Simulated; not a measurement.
Reactions of C5H12O2Si (`C=CC[SiH](OC)OC`).

Computed with an electronic-structure code on PBE0-D4/def2-TZVP structures; ΔE is electronic, products minus reactants. CCSD(T)/CBS is the MP2 limit (def2-TZVPP, def2-QZVPP) plus CCSD(T) − MP2 in def2-TZVPP, frozen cores. This one scheme is used for every species. Elements past krypton have def2 core potentials. For Br, Ge, I, Sn outer-core shells are correlated without core-valence functions, which leaves a few kJ/mol of doubt a bond. Scalar relativity is left out up to krypton. Each species was taken in one conformer, which may not be the lowest.

```
                                                                 reaction  CCSD/CBS(def2) (kJ/mol)  CCSD(T)/CBS(def2) (kJ/mol)
                   `C=CC[SiH](OC)OC` + `CBF` → `CO[SiH2]OC` + `C=CCB(C)F`                       -3                          -2
               `C=CC[SiH](OC)OC` + `ClBCl` → `C=CCB(Cl)Cl` + `CO[SiH2]OC`                       -3                          -3
    `C=CC[SiH](OC)OC` + `[GeH3][Br]` → `CO[SiH](Br)OC` + `C=C[CH2][GeH3]`                      -14                         -15
                     `C=CC[SiH](OC)OC` + Cl₂ → `CO[SiH](Cl)OC` + `C=CCCl`                     -221                        -218
            `C=CC[SiH](OC)OC` + `FC(F)Cl` → `CO[SiH](F)OC` + `C=CCC(F)Cl`                     -196                        -193
      `C=CC[SiH](OC)OC` + `N#CB(Cl)Cl` → `CO[SiH](C#N)OC` + `C=CCB(Cl)Cl`                      -20                         -18
`C=CC[SiH](OC)OC` + `[F][SnH2][I]` → `CO[SiH](I)OC` + `C=C[CH2][SnH2][F]`                       26                          23
```

Largest T1 diagnostic: 0.014, for `N#CB(Cl)Cl`.

Wall times of runs on species here (2 to 20 atoms): PBE0-D4/def2-TZVPP single point (20 runs), 0.6 to 14 s each on 2 to 4 threads, plus one NVIDIA H100 GPU for 6 of the runs; PBE0-D4/def2-TZVP vibrational analysis (14 runs), 4.2 s to 4 min each on 2 to 4 threads. They ran on various AMD EPYC, Arm Neoverse and Intel Xeon processors (where recorded). Some hosts and some GPUs were shared, so the times are rough. The program was a development build.
